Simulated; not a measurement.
Reactions of C₂H₆ClNSi (`CC(Cl)=N[SiH3]`).

Program: an electronic-structure code. Geometries: PBE0-D4/def2-TZVP. ΔE: electronic, gas phase. CCSD(T)/CBS is the MP2 limit (def2-TZVPP, def2-QZVPP) plus CCSD(T) − MP2 in def2-TZVPP, frozen cores. This one scheme is used for every species. Double bonds are as drawn, so ΔE can hold a change between cis and trans. Elements past krypton have def2 core potentials. For In, Mg, Se outer-core shells are correlated without core-valence functions, which leaves a few kJ/mol of doubt a bond. Scalar relativity is left out up to krypton. Each species was taken in one conformer, which may not be the lowest.

(1) Order these by ΔE at CCSD(T)/CBS, lowest first. (An estimate is asked.)
A. `C/C(Cl)=N\[SiH3]` + `CS[SiH](O)F` → `CO[SiH](F)SC` + `[SiH3]/N=C/Cl`
B. `C/C(Cl)=N\[SiH3]` + `[OH][In]([F])[SH]` → `[F][In]([SH])[O][SiH3]` + `CC(=N)Cl`
C. `C/C(Cl)=N\[SiH3]` + `C#CN` → `C#CN[SiH3]` + `CC(=N)Cl`
D. `C/C(Cl)=N\[SiH3]` + `CO[SiH](F)[SeH]` → `CO[SiH](F)[Se]C` + `[SiH3]/N=C/Cl`
E. `C/C(Cl)=N\[SiH3]` + `[CH3][Mg][OH]` → `[CH3][Mg][O][SiH3]` + `CC(=N)Cl`

Largest T1 diagnostic: 0.016, for `[OH][In]([F])[SH]`.

## Answers

(1) E (-94.5 kJ/mol), B (-69.6 kJ/mol), C (-19.8 kJ/mol), D (+30.3 kJ/mol), A (+79.7 kJ/mol).

Wall-clock times of runs on species here: CCSD(T)/def2-QZVPP single point (2 runs), 9.5 s to 2.9 min each. They ran on 2 threads of AMD EPYC 7R13 (where recorded), plus one NVIDIA H100 GPU for one of the runs. Some shared hosts and GPUs; development build.
